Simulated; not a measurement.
Relaxation path of SbI3 (intended: SMILES [I][Sb]([I])[I]) (positions of Sb1 and I2 exchanged). Level of theory: PBE0/def2-TZVP with def2 ECPs, restricted.

```xyz
4

Sb    -1.8516    -1.5101    -0.3313
I      0.0088    -0.0015     1.0179
I     -0.3926     2.3489    -0.3454
I      2.2354    -0.8374    -0.3412
```
Charge 0, spin multiplicity 1.

Energy above the end point at the optimiser's evaluations (trial steps that it rejected included):

```
evaluation | kcal/mol
        1 | ############################## 23.98
        2 | ####### 5.29
        3 | # 0.97
        4 |  0.05
        5 |  0.01
        6 |  0.01
        7 |  0.00
        8 |  0.00
        9 |  0.00
```

Distances along the way (Å):

```json
[
 {"evaluation": "1", "Sb1–I3": "4.13", "Sb1–I4": "4.14", "I2–I3": "2.75", "I2–I4": "2.74"},
 {"evaluation": "2", "Sb1–I3": "4.28", "Sb1–I4": "4.29", "I2–I3": "2.92", "I2–I4": "2.91"},
 {"evaluation": "4", "Sb1–I3": "4.70", "Sb1–I4": "4.70", "I2–I3": "2.96", "I2–I4": "2.96"},
 {"evaluation": "5", "Sb1–I3": "4.71", "Sb1–I4": "4.71", "I2–I3": "2.98", "I2–I4": "2.98"},
 {"evaluation": "7", "Sb1–I3": "4.70", "Sb1–I4": "4.70", "I2–I3": "2.98", "I2–I4": "2.98"},
 {"evaluation": "9", "Sb1–I3": "4.69", "Sb1–I4": "4.69", "I2–I3": "2.98", "I2–I4": "2.98"}
]
```

Outcome: it keeps the bonding that the shown geometry already has, which is not the intended one, SMILES [Sb][I](I)I; very flat minimum (lowest mode 9 cm⁻¹; its symmetry is not resolved) (Cs). Another start of this set ends 101.2 kcal/mol lower at this level (the intended structure, SMILES [I][Sb]([I])[I]; C3v).
